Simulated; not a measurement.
A set of 12 reactions (ligand exchange), with CCSD(T)/CBS values in kJ/mol:

| reaction | ΔE |
| --- | --- |
| `C[SiH](O)O[SiH3]` + `C=C=C(O)Cl` → `C=C=C(Cl)O[SiH3]` + `C[SiH](O)O` | 19.8 |
| `BO[SiH](C)F` + HCl → `C[SiH](F)Cl` + `BO` | -1.4 |
| `O[Si](O)(O)O[SiH2]F` + `CO[SiH2]S` → `CO[SiH2]S[SiH2]F` + `O[Si](O)(O)O` | 55.4 |
| `N[SiH2]CBS` + H₂Te → `N[SiH2][TeH]` + `CBS` | -49.9 |
| `B[CH2][SnH2][Cl]` + `[AlH2][SH]` → `B[S][AlH2]` + `[CH3][SnH2][Cl]` | -51.9 |
| `CC[Si]O[SiH3]` + `CNCS` → `CNCS[SiH3]` + `CC[Si]O` | 26.7 |
| `N[SiH]([AsH2])C=O` + `N[SiH3]` → `[SiH3]N[AsH2]` + `N[SiH2]C=O` | 63.9 |
| `[F][AlH][O][SiH3]` + H–F → `[F][AlH][F]` + `O[SiH3]` | -20.6 |
| `[SiH3][N]([SiH3])[AlH][Cl]` + `C[SiH](N)S` → `C[SiH](S)N[SiH3]` + `[SiH3][NH][AlH][Cl]` | -1.4 |
| `[SiH3]CC1[SiH2][SiH2]1` + `[CH3][AlH][TeH]` → `[CH3][AlH][Te][SiH3]` + `CC1[SiH2][SiH2]1` | -70.7 |
| `[CH3][GaH][Cl]` + `C=N` → `C=[N][GaH][CH3]` + HCl | 105.6 |
| `C[BH][AlH][OH]` + `O[SiH2][SiH3]` → `CBO[SiH2][SiH3]` + `[OH][AlH2]` | -176.4 |

Calculated with an electronic-structure code (gas phase, PBE0-D4/def2-TZVP geometries, no zero-point term in ΔE). CBS: MP2 limit from def2 TZ/QZ plus the TZ coupled-cluster correction, frozen cores. This one scheme is used for every species. Functionals use def2-TZVPP. B3LYP here is the variant with VWN-RPA as its local correlation; programs differ in this. def2 core potentials past Kr. For As, Ga, Sn, Te outer-core shells are correlated without core-valence functions, which leaves a few kJ/mol of doubt a bond. Scalar relativity is left out up to krypton. Each species was taken in one conformer, which may not be the lowest.

Problem. Give the mean, mean absolute and largest difference (level minus CCSD(T)/CBS, kJ/mol) for: PBE-D4, B3LYP-D4, ωB97X-V, ωB97M-V, B2PLYP, PBE, r2SCAN, B3LYP, SCS-MP2/def2-TZVPP, CCSD/def2-TZVPP, SCS-MP2/def2-QZVPP, HF/CBS(def2), MP2/CBS(def2), CCSD/CBS(def2). (Estimate.)

Solution. Computed: 
```json
{"level": "PBE-D4", "mean": "-3.9", "mean absolute": "7.0", "largest": "-21.9"}
{"level": "B3LYP-D4", "mean": "-0.6", "mean absolute": "2.0", "largest": "-5.9"}
{"level": "ωB97X-V", "mean": "-0.5", "mean absolute": "2.6", "largest": "-6.1"}
{"level": "ωB97M-V", "mean": "-0.3", "mean absolute": "2.9", "largest": "5.8"}
{"level": "B2PLYP", "mean": "-0.9", "mean absolute": "2.6", "largest": "6.2"}
{"level": "PBE", "mean": "-4.1", "mean absolute": "7.8", "largest": "-22.6"}
{"level": "r2SCAN", "mean": "-2.0", "mean absolute": "3.1", "largest": "-12.5"}
{"level": "B3LYP", "mean": "-0.7", "mean absolute": "3.5", "largest": "8.9"}
{"level": "SCS-MP2/def2-TZVPP", "mean": "-0.2", "mean absolute": "3.2", "largest": "-9.6"}
{"level": "CCSD/def2-TZVPP", "mean": "2.1", "mean absolute": "3.7", "largest": "7.6"}
{"level": "SCS-MP2/def2-QZVPP", "mean": "-0.6", "mean absolute": "2.8", "largest": "-8.1"}
{"level": "HF/CBS(def2)", "mean": "4.3", "mean absolute": "12.2", "largest": "30.3"}
{"level": "MP2/CBS(def2)", "mean": "-2.6", "mean absolute": "3.1", "largest": "-6.9"}
{"level": "CCSD/CBS(def2)", "mean": "1.2", "mean absolute": "1.8", "largest": "5.4"}
```

The largest T1 diagnostic in the set is 0.015, for `C=[N][GaH][CH3]` (customary mark 0.02).

CCSD(T)/CBS is a level of theory with its own doubt, and the functionals carry their triple-zeta basis error, so these figures describe this set and don't rank the functionals.

Wall-clock times of runs on species here (2 to 15 atoms): PBE-D4/def2-TZVPP single point (47 runs), 0.2 to 14 s each on 2 to 4 threads, plus one NVIDIA H100 GPU for 6 of the runs; B3LYP-D4/def2-TZVPP single point (47 runs), 0.25 to 14 s each on 2 to 4 threads, plus one NVIDIA H100 GPU for 6 of the runs; B97M-V/def2-TZVPP single point (35 runs), 0.45 to 16 s each on 2 to 4 threads, plus one NVIDIA H100 GPU for 2 of the runs; MP2/def2-QZVPP single point (35 runs), 3.3 to 51 s each on 2 to 4 threads, plus one NVIDIA H100 GPU for 6 of the runs; PBE0-D4/def2-TZVP relaxation (47 runs), 0.65 s to 3.9 min each on 2 to 4 threads, plus one NVIDIA H100 GPU for 7 of the runs; PBE0-D4/def2-TZVP vibrational analysis (34 runs), 1.2 s to 4.1 min each on 2 to 4 threads, plus one NVIDIA H100 GPU for 2 of the runs. They ran on various AMD EPYC, Arm Neoverse and Intel Xeon processors (where recorded). Some hosts and some GPUs were shared with other jobs. The program was a development build.
